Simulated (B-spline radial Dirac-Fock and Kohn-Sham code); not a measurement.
Binding energies of Ac

System: the Ac atom, [Rn] 6d2 7s1 (an excited configuration); nuclear rms radius 5.6697 fm (A = 227).

Model: multi-electron Dirac-Fock with separately optimised hole states, Breit and Lamb-shift corrections added in first order. Program: a radial atomic solver. Correlation and solid-state effects are left out. Energies are counted from the vacuum level. Subshells whose hole state is unreliable or did not converge are left out.

All terms are in eV, carry their sign (relaxation lowers the binding energy) and add up to the binding energy; ⟨r⟩ is the mean radius of the orbital in the initial state.

```
subshell  −ε (Koopmans)  relaxation    Breit      QED  binding energy  ⟨r⟩ (bohr)
      1s       107515.5     -102.79  -427.58  -227.57        106757.6       0.014
      2s        20008.9      -61.95   -52.02   -36.82         19858.1       0.059
   2p1/2        19243.8      -67.55   -86.09    -2.28         19087.9       0.048
   2p3/2        15989.9      -62.07   -47.14    -4.60         15876.1       0.058
      3s         5069.1      -35.25   -10.03    -8.65          5015.2       0.154
   3p1/2         4723.2      -36.77   -17.08    -0.77          4668.5       0.146
   3p3/2         3972.0      -33.75    -8.64    -1.20          3928.4       0.163
   3d3/2         3421.6      -37.34    -7.43     0.64          3377.5       0.141
   3d5/2         3267.9      -36.33    -4.83     0.25          3227.0       0.146
      4s         1302.9      -16.51    -2.16    -2.25          1281.9       0.337
   4p1/2         1147.6      -16.62    -3.83    -0.14          1127.0       0.337
   4p3/2          952.7      -15.02    -1.62    -0.25           935.8       0.371
   4d3/2          702.8      -15.21    -1.10     0.20           686.7       0.370
   4d5/2          666.4      -14.73    -0.49     0.11           651.2       0.381
   4f5/2          337.5      -15.34     0.14     0.17           322.5       0.375
   4f7/2          328.4      -15.08     0.41     0.14           313.9       0.381
      5s          292.4       -6.99    -0.39    -0.51           284.5       0.719
   5p1/2          231.6       -6.72    -0.71     0.00           224.1       0.753
   5p3/2          188.0       -6.06    -0.21    -0.03           181.7       0.828
   5d3/2          95.70       -5.43    -0.06     0.06           90.28       0.945
   5d5/2          89.22       -5.24     0.05     0.04           84.07       0.974
   6p1/2          30.44       -2.22    -0.10     0.01           28.13       1.827
   6p3/2          23.05       -1.83    -0.02     0.00           21.21       2.057
      6d           3.98       -0.51     0.01     0.01            3.48       3.789
      7s           5.11       -0.25    -0.01    -0.01            4.85       4.703
```

For the deepest level, K (1s), the Breit terms make up -0.401 % of the binding energy, QED -0.213 % and orbital relaxation -0.096 %.

Spin-orbit splittings: 2p 3211.8 eV, 3p 740.2 eV, 3d 150.5 eV, 4p 191.2 eV, 4d 35.43 eV, 4f 8.58 eV, 5p 42.49 eV, 5d 6.21 eV.

Values without a named source are computed, but for edge energies of neutral atoms, which are taken from tables.
